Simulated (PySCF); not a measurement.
B(OH) (BHO), SMILES [B]O (connectivity only; charge and spin as stated), neutral, multiplicity 1. Atoms are numbered in the order given.

```xyz
3

B      0.0000     0.0000    -0.8865
O      0.0000     0.0000     0.3867
H      0.0000     0.0000     1.3394
```
Charge 0, spin multiplicity 1.

Coordinates come from a PBE0-D3(BJ)/def2-TZVPD optimisation. The geometry has at least one imaginary mode, so it is a saddle point at that level.

These are M06-2X/def2-TZVPD run with PySCF values and carry that method's errors.

Mulliken values depend strongly on the basis, most of all with diffuse functions as here. ESP charges are fitted to the potential on shells at 1.4 to 2.0 van der Waals radii. Atomic charges (e):

```tsv
atom	Mulliken	meta-Löwdin	ESP fit	IAO
B1	-0.12	…	-0.32	0.05
O2	-0.32	…	-0.02	-0.47
H3	0.44	…	0.34	0.42
```

Q: Complete the blanks. (An estimate is asked for; the answer gives what the named calculation found.)

A: 
- B1, meta-Löwdin: 0.03
- O2, meta-Löwdin: -0.43
- H3, meta-Löwdin: 0.40
